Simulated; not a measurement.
Results at the PBE0-D4/def2-TZVP geometry: HOMO energy (B3LYP/def2-TZVPP) -6.66 eV; size of the dipole moment (B3LYP/def2-TZVPP) 0.44 D; HOMO–LUMO gap (ωB97M-V/def2-TZVPP) 10.71 eV.

Task: Which molecule gave them?
A. `Fc1cccnc1`
B. `c1ccsc1`
C. `C=C1C=CC=C1`
D. `C=C1C=C1S`

Result: B. The others give `Fc1cccnc1`: -7.42, 2.02, 10.69; `C=C1C=C1S`: -5.61, 1.51, 9.62; `C=C1C=CC=C1`: -6.16, 0.58, 8.70.

B3LYP here is the variant with VWN-RPA as its local correlation; programs differ in this.

Wall-clock times of runs on species here: PBE0-D4/def2-TZVP vibrational analysis (4 runs), 1.9 to 2.9 min each. They ran on 2 to 4 threads of various AMD EPYC, Arm Neoverse and Intel Xeon processors. Shared hosts; development build.
